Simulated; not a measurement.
Reactions of C2H6BBrO, SMILES `COB(C)Br`.

Program: an electronic-structure code. Geometries: PBE0-D4/def2-TZVP. ΔE: electronic, gas phase. CCSD(T)/CBS is the MP2 limit (def2-TZVPP, def2-QZVPP) plus CCSD(T) − MP2 in def2-TZVPP, frozen cores. This one scheme is used for every species. def2 core potentials past Kr. For Br, I, Sn outer-core shells are correlated without core-valence functions, which leaves a few kJ/mol of doubt a bond. Scalar relativity is left out up to krypton. Each species was taken in one conformer, which may not be the lowest.

```
                                                               reaction  CCSD(T)/CBS(def2) (kJ/mol)
            `COB(C)Br` + `CC(=N)[SiH3]` → `C/N=C(\C)[SiH3]` + `CB(O)Br`                         -25
                        `COB(C)Br` + `CC(C)I` → `CC(C)(C)I` + `CB(O)Br`                         -65
                                  `COB(C)Br` + CH₃OH → `COB(C)OC` + HBr                         -41
                                    `COB(C)Br` + H–F → `COB(F)Br` + CH₄                           ?
                 `COB(C)Br` + `[OH][Sn][Cl]` → `C[O][Sn][Cl]` + `COBBr`                         102
                        `COB(C)Br` + `BB(O)Br` → `COB(Br)Br` + `BB(C)O`                          42
`COB(C)Br` + `C[CH2][AlH][AlH2]` → `CO[B](C)[AlH2]` + `C[CH2][AlH][Br]`                           ?
                          `COB(C)Br` + `BC(C)F` → `BB(C)OC` + `CC(F)Br`                           ?
                      `COB(C)Br` + `C=C(O)C=N` → `C=C(C=N)OC` + `COBBr`                         134
            `COB(C)Br` + `N[CH2][Zn][F]` → `COB(N)Br` + `C[CH2][Zn][F]`                        -138
```

Question: Fill in the missing values. (Best estimate.)

Answer: the program gave: `COB(C)Br` + H–F → `COB(F)Br` + CH₄: -121.9 kJ/mol; `COB(C)Br` + `C[CH2][AlH][AlH2]` → `CO[B](C)[AlH2]` + `C[CH2][AlH][Br]`: -40.2 kJ/mol; `COB(C)Br` + `BC(C)F` → `BB(C)OC` + `CC(F)Br`: +158.9 kJ/mol.

Largest T1 diagnostic: 0.017, for `C[O][Sn][Cl]`.

Wall times of runs on species here (2 to 15 atoms): PBE0-D4/def2-TZVPP single point (29 runs), 0.15 to 5.5 s each on 2 to 4 threads, plus one NVIDIA H100 GPU for 2 of the runs; PBE0-D4/def2-TZVP vibrational analysis (23 runs), 1.2 s to 5.1 min each on 2 to 4 threads, plus one NVIDIA H100 GPU for one of the runs. They ran on various AMD EPYC, Arm Neoverse and Intel Xeon processors (where recorded). Some hosts and some GPUs were shared with other jobs. The program was a development build.
